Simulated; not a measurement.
Species: Ga2+. Configuration: [Ar] 3d10 4s1 (the NIST ground configuration). Calculated with a radial shooting solver on a logarithmic mesh with Libxc functionals: non-relativistic Kohn-Sham, LDA (Slater exchange, Perdew-Wang correlation), spin-polarised, spherical densities, point nucleus; open shells are filled with parallel spins first.

Normalised radial functions P(r) = r R(r), r in bohr:

r	3s up	4s up
0.001624	0.0625	0.0192
0.002132	0.0807	0.0248
0.002798	0.1038	0.0318
0.003644	0.1315	0.0403
0.004783	0.1665	0.0510
0.006278	0.2082	0.0638
0.00824	0.2562	0.0785
0.01082	0.3083	0.0945
0.01408	0.3585	0.1099
0.01849	0.4014	0.1230
0.02426	0.4216	0.1291
0.03185	0.4000	0.1223
0.04181	0.3138	0.0956
0.05487	0.1443	0.0433
0.07145	-0.1008	-0.0322
0.09379	-0.4002	-0.1240
0.1231	-0.6561	-0.2010
0.1616	-0.7303	-0.2194
0.2121	-0.4951	-0.1392
0.2762	0.0426	0.0342
0.3625	0.7388	0.2444
0.4758	1.2582	0.3627
0.6245	1.3502	0.2812
0.8198	1.0429	-0.0034
1.067	0.6043	-0.3678
1.401	0.2481	-0.6741
1.839	0.0688	-0.7789
2.414	0.0116	-0.6515
3.169	0.0010	-0.3916
4.126	0.0000	-0.1649
5.416	0.0000	-0.0424
7.108	0.0000	-0.0060

3s up: eigenvalue -162.95 eV, 2 radial nodes at r = 0.0647, 0.271 bohr, <r> = 0.664 bohr, 90 % of the charge inside 0.996 bohr. 4s up: eigenvalue -26.569 eV, 3 radial nodes at r = 0.0644, 0.264, 0.818 bohr, <r> = 2.09 bohr, 90 % of the charge inside 3.08 bohr.

The run behind this took 3 s on one thread (processor not recorded).
